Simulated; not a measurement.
Values are calculated unless marked as measured or tabulated.
No43+, 59 electrons, occupied as [Kr] 4d10 4f13.

Code: a radial shooting solver on a logarithmic mesh with Libxc functionals. Model: Dirac Kohn-Sham, PBE, spin-unpolarised, spherical densities, point nucleus; open shells are shared between the two j in proportion to 2j + 1.

Energy parts (hartree):
| part | energy |
|---|---|
| total | -35783.4587 |
| kinetic | 47423.9176 |
| electron-nucleus | -91969.3034 |
| Hartree | 9279.4982 |
| exchange-correlation | -517.5712 |

Orbitals (lengths in bohr, moments of r in powers of bohr; r(90%) holds 90 % of the orbital's charge):
| orbital | occ. | eigenvalue (hartree) | r(90%) |
|---|---|---|---|
| 1s1/2 | 2 | -5573.683 | 0.0217 |
| 2s1/2 | 2 | -1132.518 | 0.0762 |
| 2p1/2 | 2 | -1096.877 | 0.0654 |
| 2p3/2 | 4 | -857.7248 | 0.0809 |
| 3s1/2 | 2 | -337.7812 | 0.185 |
| 3p1/2 | 2 | -321.8092 | 0.177 |
| 3p3/2 | 4 | -264.8914 | 0.206 |
| 3d3/2 | 4 | -241.1395 | 0.183 |
| 3d5/2 | 6 | -230.3703 | 0.190 |
| 4s1/2 | 2 | -131.0654 | 0.380 |
| 4p1/2 | 2 | -123.6817 | 0.379 |
| 4p3/2 | 4 | -107.4308 | 0.429 |
| 4d3/2 | 4 | -96.20315 | 0.425 |
| 4d5/2 | 6 | -93.27641 | 0.438 |
| 4f5/2 | 5.57143 | -78.69361 | 0.418 |
| 4f7/2 | 7.42857 | -77.83259 | 0.424 |

The highest occupied level is 4f7/2 at -2117.9 eV. For comparison, the ionisation energy in NIST's Atomic Spectra Database is 2010 eV (theoretical). In exact Kohn-Sham theory the highest level is minus the ionisation energy, but local and semilocal functionals leave it too shallow, through self-interaction and a potential that decays too fast; potentials with the right tail come closer. The density falls to 0.001 e/bohr^3 at r = 0.93 bohr.

Beside tabulated values, note that spin-unpolarised runs miss the spin-polarisation part of the exchange energy of open shells.

The run behind this took 0.14 s of wall time on one thread (processor not recorded).
